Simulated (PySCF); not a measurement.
Cards and structures have been mixed up. Pair them.

Structures:
1. `C1=CC2=CN=CN2C=C1`
2. `N#Cc1ccccc1O`
3. `C[CH2][GeH2][Se][GeH3]`
4. `c1(c(F)cccn1)Cl`

Card P (geometry PBE0-D3(BJ)/def2-SVP):
* Rotational constants A, B, C: 1.595, 0.758, 0.635 GHz
* Static isotropic polarisability (PBE0/def2-SVPD): 117.9 au
* HOMO energy (PBE0/def2-SVPD): -6.70 eV
* Dipole moment (PBE0/def2-SVPD): 1.88 D
* Strongest line among the 10 lowest singlet transitions (TDDFT PBE0/def2-SVPD): S6 at 6.58 eV (188 nm, f = 0.056)
* Largest of the computed one-bond spin–spin couplings (means over like bonds) (B3LYP/pcJ-1 (pcSseg-1 on Ge, pcSseg-1 on Se), spin–dipole term left out): 13C–1H +135.1 (×2), 13C–1H +134.3 (×3), 13C–13C +36.9 Hz
* Lowest singlet excitation (TDDFT PBE0/def2-SVPD): 4.93 eV (251 nm, f = 0.007)

Card Q (geometry PBE0-D3(BJ)/def2-SVP):
* Rotational constants A, B, C: 4.064, 1.687, 1.192 GHz
* Static isotropic polarisability (CAM-B3LYP/def2-SVPD): 94.1 au
* Lowest singlet excitation (TDDFT CAM-B3LYP/def2-SVPD): 3.91 eV (317 nm, f = 0.055)
* Dipole moment (CAM-B3LYP/def2-SVPD): 3.53 D
* Largest of the computed one-bond spin–spin couplings (means over like bonds) (B3LYP/pcJ-1, spin–dipole term left out): 13C–1H +222.5, 13C–1H +202.4, 13C–1H +188.7, 13C–1H +172.7, 13C–1H +172.7, 13C–1H +172.3 Hz

Card R (geometry PBE0-D3(BJ)/def2-SVP):
* Rotational constants A, B, C: 3.069, 1.512, 1.013 GHz
* Static isotropic polarisability (CAM-B3LYP/def2-SVPD): 89.4 au
* Strongest line among the 6 lowest singlet transitions (TDDFT CAM-B3LYP/def2-SVPD): S4 at 6.50 eV (191 nm, f = 0.634)
* Dipole moment (CAM-B3LYP/def2-SVPD): 3.61 D
* Lowest singlet excitation (TDDFT CAM-B3LYP/def2-SVPD): 4.78 eV (259 nm, f = 0.084)
* Point group: Cs

Card S (geometry PBE0-D3(BJ)/def2-SVP):
- Rotational constants A, B, C: 2.969, 1.611, 1.044 GHz
- Static isotropic polarisability (wB97X-D/def2-SVPD): 77.7 au
- Isotropic shieldings of nuclei other than C and H, by class (GIAO HF/pcSseg-2): -103 (1 N), 355 (1 F), 751 (1 Cl) ppm
- HOMO energy (wB97X-D/def2-SVPD): -9.39 eV
- Lowest singlet excitation (TDDFT wB97X-D/def2-SVPD): 5.28 eV (235 nm, f = 0.098)

All species are isolated and taken at one optimised geometry, non-relativistic unless stated. Electronic properties by PySCF. NMR classes are plain means over equivalent atoms (diastereotopic ones count apart unless rotation or inversion swaps them), as if these changed places fast.

Question: Which card belongs to which structure?

Answer: P = 3, Q = 1, R = 2, S = 4. What ties each card to its structure:
- 1 (card Q), C7H6N2, monoisotopic mass 118.1 u, 9 heavy atoms: an asymmetric top with C = 1.192 GHz, the highest such constant on the cards; polarisability 94.1 au for 62 electrons; dipole 3.53 D.
- 2 (card R), C7H5NO, monoisotopic mass 119.0 u, 9 heavy atoms: an asymmetric top with C = 1.013 GHz; polarisability 89.4 au for 62 electrons; dipole 3.61 D.
- 3 (card P), C2H10Ge2Se, monoisotopic mass 261.8 u, 5 heavy atoms: an asymmetric top with C = 0.635 GHz, the lowest such constant on the cards; polarisability 117.9 au for 120 electrons; dipole 1.88 D.
- 4 (card S), C5H3ClFN, monoisotopic mass 131.0 u, 8 heavy atoms: an asymmetric top with C = 1.044 GHz; polarisability 77.7 au for 66 electrons.

Cost: 11 timed runs behind this (inputs of 11 to 15 atoms) needed 38 s to 2.9 min of wall time each (median 2 min), on one thread of Arm Neoverse V1 (where recorded). Among them: HF/pcSseg-2 NMR shielding (11 atoms), 38 s; B3LYP/pcJ-1 indirect spin-spin coupling (15 atoms), 46 s; PBE0-D3(BJ)/def2-SVP geometry optimisation (4 runs, 11 to 15 atoms), 51 s to 2.9 min each; TDDFT wB97X-D/def2-SVPD (11 atoms), 1.8 min; TDDFT PBE0/def2-SVPD (15 atoms), 2.1 min; TDDFT CAM-B3LYP/def2-SVPD (2 runs, 14 to 15 atoms), 2.2 min each. This isn't a like-for-like benchmark. Some hosts were shared, so the times are rough.
